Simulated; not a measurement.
Values are calculated unless marked as measured or tabulated.
Th, 90 electrons, occupied as [Rn] 6d(up 1.75, down 0.25) 7s2 (fractional occupations, a model configuration). Level of theory: scalar-relativistic Kohn-Sham, r2SCAN, spin-polarised, spherical densities, finite nucleus; meta-GGA in the generalised Kohn-Sham scheme; Fermi nuclear charge, rms radius 5.7848 fm (a radial shooting solver on a logarithmic mesh with Libxc functionals).

Normalised radial functions P(r) = r R(r), r in bohr:

```
   r/bohr * 6s down, o 6p up, + 6d down (the largest magnitude, 0.978, reaches the edge; | marks zero, & curves that meet)
 0.001061                             & *
 0.001715                             & *
 0.002772                             &  *
 0.004516                             +o *
 0.007298                             +o *
  0.01179                             + &
  0.01906                            *+   o
   0.0308                        *    |+  o
  0.04978                         *   | &
  0.08044                         o   |   &
    0.131                        o    | +   *
   0.2118                      *   +  |    o
   0.3422                         &   |     o
   0.5531                  o          |    +         *
   0.8939                      *    o |     +
    1.445  *                  +       |                     o
    2.334            +    *           |                 o
    3.803                 +          *|   o
    6.146                        +    &
    9.932                            +&
```

6s down: eigenvalue -46.778 eV, 5 radial nodes at r = 0.0160, 0.0655, 0.168, 0.372, 0.816 bohr, <r> = 1.54 bohr, 90 % of the charge inside 2.18 bohr. 6p up: eigenvalue -24.341 eV, 4 radial nodes at r = 0.0613, 0.174, 0.403, 0.926 bohr, <r> = 1.89 bohr, 90 % of the charge inside 2.73 bohr. 6d down: eigenvalue -2.421 eV, 3 radial nodes at r = 0.160, 0.430, 1.12 bohr, <r> = 3.21 bohr, 90 % of the charge inside 5.06 bohr.

Timing: the run behind this needed 0.31 s on one thread (processor not recorded).
